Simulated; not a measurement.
Species: Ra I. Configuration: [Rn] 7p2 (not the ground configuration).

Method: Dirac Kohn-Sham, PBE, spin-unpolarised, spherical densities, finite nucleus; open shells fill j = l - 1/2 first; Fermi nuclear charge, rms radius 5.7211 fm; computed with a radial shooting solver on a logarithmic mesh with Libxc functionals.

Energy parts (hartree):
total: -25038.5704
kinetic: 29959.5894
electron-nucleus: -64000.5304
Hartree: 9443.8301
exchange-correlation: -441.4596

Orbitals (lengths in bohr, moments of r in powers of bohr; <r^-3> diverges for s and p1/2; r(max) is where P^2 peaks; r(90%) holds 90 % of the orbital's charge):
| orbital | occ. | eigenvalue (hartree) | r(90%) | <r^-3> | r(max) | <r^2> | small-component weight |
|---|---|---|---|---|---|---|---|
| 1s1/2 | 2 | -3818.332 | 0.0269 | - | 0.008784 | 0.0002965 | 1.15e-01 |
| 2s1/2 | 2 | -701.1213 | 0.0954 | - | 0.05190 | 0.004399 | 2.68e-02 |
| 2p1/2 | 2 | -675.5858 | 0.0829 | - | 0.03743 | 0.003056 | 2.70e-02 |
| 2p3/2 | 4 | -562.5834 | 0.0957 | 30080 | 0.04586 | 0.004227 | 2.32e-02 |
| 3s1/2 | 2 | -173.9400 | 0.232 | - | 0.1462 | 0.02844 | 9.14e-03 |
| 3p1/2 | 2 | -162.2332 | 0.224 | - | 0.1357 | 0.02565 | 9.10e-03 |
| 3p3/2 | 4 | -136.5116 | 0.248 | 7319 | 0.1525 | 0.03185 | 8.00e-03 |
| 3d3/2 | 4 | -117.4796 | 0.223 | 1296 | 0.1177 | 0.02405 | 7.89e-03 |
| 3d5/2 | 6 | -112.1449 | 0.229 | 1022 | 0.1223 | 0.02571 | 7.60e-03 |
| 4s1/2 | 2 | -42.71780 | 0.493 | - | 0.3265 | 0.1335 | 3.25e-03 |
| 4p1/2 | 2 | -37.49628 | 0.497 | - | 0.3229 | 0.1340 | 3.15e-03 |
| 4p3/2 | 4 | -30.94861 | 0.547 | 1879 | 0.3561 | 0.1628 | 2.73e-03 |
| 4d3/2 | 4 | -22.49456 | 0.561 | 308.2 | 0.3450 | 0.1647 | 2.52e-03 |
| 4d5/2 | 6 | -21.27805 | 0.576 | 237.0 | 0.3548 | 0.1741 | 2.42e-03 |
| 4f5/2 | 6 | -10.21320 | 0.602 | 56.30 | 0.3059 | 0.1749 | 2.07e-03 |
| 4f7/2 | 8 | -9.91075 | 0.610 | 52.97 | 0.3103 | 0.1799 | 2.03e-03 |
| 5s1/2 | 2 | -8.93437 | 1.04 | - | 0.6901 | 0.6003 | 9.82e-04 |
| 5p1/2 | 2 | -6.99016 | 1.10 | - | 0.7143 | 0.6631 | 8.92e-04 |
| 5p3/2 | 4 | -5.55453 | 1.21 | 409.3 | 0.7868 | 0.8104 | 7.52e-04 |
| 5d3/2 | 4 | -2.72614 | 1.44 | 52.65 | 0.8678 | 1.092 | 5.66e-04 |
| 5d5/2 | 6 | -2.52226 | 1.48 | 39.85 | 0.8930 | 1.163 | 5.36e-04 |
| 6s1/2 | 2 | -1.35039 | 2.39 | - | 1.522 | 3.142 | 2.17e-04 |
| 6p1/2 | 2 | -0.83532 | 2.76 | - | 1.689 | 4.093 | 1.66e-04 |
| 6p3/2 | 4 | -0.62609 | 3.12 | 57.61 | 1.893 | 5.232 | 1.31e-04 |
| 7p1/2 | 2 | -0.07979 | 8.60 | - | 5.162 | 39.28 | 1.55e-05 |
| 7p3/2 | 0 | -0.06379 | 9.51 | 4.529 | 5.745 | 48.23 | 1.26e-05 |

The highest occupied level is 7p1/2 at -2.171 eV. The density falls to 0.001 e/bohr^3 at r = 5.79 bohr. The electron density at the nucleus is 4.434e+06 e/bohr^3.

Run time: the run behind this took 0.13 s (wall time) on one thread (processor not recorded).
